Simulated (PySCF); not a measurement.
In(Me)(OH)2(PH3) (CH₈InO₂P), SMILES P.[CH3][In]([OH])[OH] (of its parts, which are bonded in the computed structure), neutral, multiplicity 1. Atoms are numbered in the order given.

```xyz
13

In     0.1114     0.2645     0.4447
C      2.2090     0.7177     0.5710
H      2.7782    -0.2088     0.4098
H      2.4466     1.1184     1.5669
H      2.4879     1.4571    -0.1931
O     -0.6192    -1.6074     0.7681
H     -1.5441    -1.5421     1.0467
O     -1.4924     1.4913     0.5360
H     -1.2415     2.4246     0.5435
P     -0.3345    -1.0043    -2.0944
H      0.1924    -2.3183    -2.0186
H     -0.2132    -0.8451    -3.5102
H     -1.7070    -1.3587    -2.0791
```
Charge 0, spin multiplicity 1.

Geometry optimised at r2SCAN-D4/def2-SVP. The def2 effective core potentials stand for the cores of In; spin–orbit coupling is left out. Other conformers were not sampled.

These are HF/def2-TZVP run with PySCF values and carry that method's errors.

ESP charges are fitted to the potential on shells at 1.4 to 2.0 van der Waals radii. Atomic charges (e):

```json
[
 {"atom": "In1", "Löwdin": "0.33", "ESP fit": "1.24"},
 {"atom": "C2", "Löwdin": "-0.52", "ESP fit": "-0.95"},
 {"atom": "H3", "Löwdin": "0.12", "ESP fit": "0.23"},
 {"atom": "H4", "Löwdin": "0.12", "ESP fit": "0.21"},
 {"atom": "H5", "Löwdin": "0.12", "ESP fit": "0.17"},
 {"atom": "O6", "Löwdin": "-0.43", "ESP fit": "…"},
 {"atom": "H7", "Löwdin": "0.15", "ESP fit": "…"},
 {"atom": "O8", "Löwdin": "-0.42", "ESP fit": "…"},
 {"atom": "H9", "Löwdin": "0.15", "ESP fit": "…"},
 {"atom": "P10", "Löwdin": "0.36", "ESP fit": "…"},
 {"atom": "H11", "Löwdin": "0.02", "ESP fit": "0.09"},
 {"atom": "H12", "Löwdin": "-0.01", "ESP fit": "0.04"},
 {"atom": "H13", "Löwdin": "0.02", "ESP fit": "0.08"}
]
```

Task: Fill in the missing entries. (Estimate from the structure and the level; the computed values follow.)

Result: 
- O6, ESP fit: -0.93
- H7, ESP fit: 0.42
- O8, ESP fit: -0.91
- H9, ESP fit: 0.37
- P10, ESP fit: -0.06
